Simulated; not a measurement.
Program: an electronic-structure code. Geometries: PBE0-D4/def2-TZVP. ΔE: electronic, gas phase. CBS: MP2 limit from def2 TZ/QZ plus the TZ coupled-cluster correction, frozen cores. Functionals use def2-TZVPP. B3LYP here is the variant with VWN-RPA as its local correlation; programs differ in this. Each species was taken in one conformer, which may not be the lowest.

Consider the ligand exchange at the Si–C bond: `CC([SiH3])CCl` + `CC(=N)O` → `C/C(O)=N\[SiH3]` + `CCCCl`.

```json
{"level": "ωB97X-V", "ΔE (eV)": "-0.59"}
{"level": "B2PLYP", "ΔE (eV)": "-0.65"}
{"level": "r2SCAN", "ΔE (eV)": "-0.61"}
{"level": "PBE0", "ΔE (eV)": "-0.59"}
{"level": "B3LYP", "ΔE (eV)": "-0.67"}
{"level": "CCSD(T)/def2-TZVPP", "ΔE (eV)": "-0.56"}
{"level": "HF/def2-QZVPP", "ΔE (eV)": "-0.77"}
{"level": "SCS-MP2/def2-QZVPP", "ΔE (eV)": "-0.62"}
```

(1) What does CCSD(T)/CBS give? (An estimate is asked.)

Largest T1 diagnostic among the species: 0.013.

Answers

(1) Computed: -0.57 eV. The listed levels differ from it by -0.02, -0.08, -0.04, -0.02, -0.10, 0.01, -0.20, -0.05 eV.

The D4 term adds +0.04 eV with B3LYP and +0.02 eV with PBE0; it sums over pairs of atoms, weighted by their polarisabilities, and B3LYP, whose exchange is more repulsive, gets the larger term. In def2-TZVPP, CCSD(T) changes the Hartree–Fock value by +0.20 eV (the triples alone add +0.02 eV) and MP2 changes it by +0.17 eV.

CCSD(T)/CBS has its own doubt, a few kJ/mol and more with outer-core shells, so smaller differences from it don't rank the levels.

Wall times of runs on species here (9 to 14 atoms): PBE0-D4/def2-TZVPP single point (4 runs), 2.6 to 4.2 s each; PBE0-D4/def2-TZVP relaxation (4 runs), 22 s to 2.1 min each; MP2/def2-QZVPP single point (4 runs), 18 to 34 s each; CCSD(T)/def2-TZVPP single point (4 runs), 68 s to 11 min each. They ran on 2 to 4 threads of Arm Neoverse V1 or Arm Neoverse V2. The hosts were shared with other jobs. The program was a development build.
